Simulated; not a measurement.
Species: N III. Configuration: [He] 2s2 3s1 (not the ground configuration).

Method: scalar-relativistic Kohn-Sham, PBE, spin-polarised, spherical densities, finite nucleus; open shells are filled with parallel spins first; Fermi nuclear charge, rms radius 2.5582 fm; computed with a radial shooting solver on a logarithmic mesh with Libxc functionals.

Energy parts (hartree):
| part | energy |
|---|---|
| total | -51.90925 |
| kinetic | 51.87258 |
| electron-nucleus | -114.54234 |
| Hartree | 16.14234 |
| exchange-correlation | -5.38183 |

Orbitals (lengths in bohr, moments of r in powers of bohr; r(max) is where P^2 peaks; r(90%) holds 90 % of the orbital's charge):
1s up: occ. 1; eigenvalue (hartree) -16.16902; r(max) 0.1482; <r^4> 0.01316; r(90%) 0.410
1s down: occ. 1; eigenvalue (hartree) -16.16277; r(max) 0.1482; <r^4> 0.01315; r(90%) 0.410
2s up: occ. 1; eigenvalue (hartree) -2.15061; r(max) 0.9242; <r^4> 3.777; r(90%) 1.73
2s down: occ. 1; eigenvalue (hartree) -2.13753; r(max) 0.9262; <r^4> 3.743; r(90%) 1.73
3s up: occ. 1; eigenvalue (hartree) -0.64145; r(max) 2.852; <r^4> 173.1; r(90%) 4.49

The highest occupied level is 3s up at -17.455 eV. The electron density at the nucleus is 218 e/bohr^3 (large components only). The density falls to 0.001 e/bohr^3 at r = 4.07 bohr. The spin density at the nucleus is 1.327 e/bohr^3 (1s 0.029, 2s 0.018, 3s 1.280).

Time and hardware: the calculation behind this took 0.08 s (wall time) on one thread (processor not recorded).
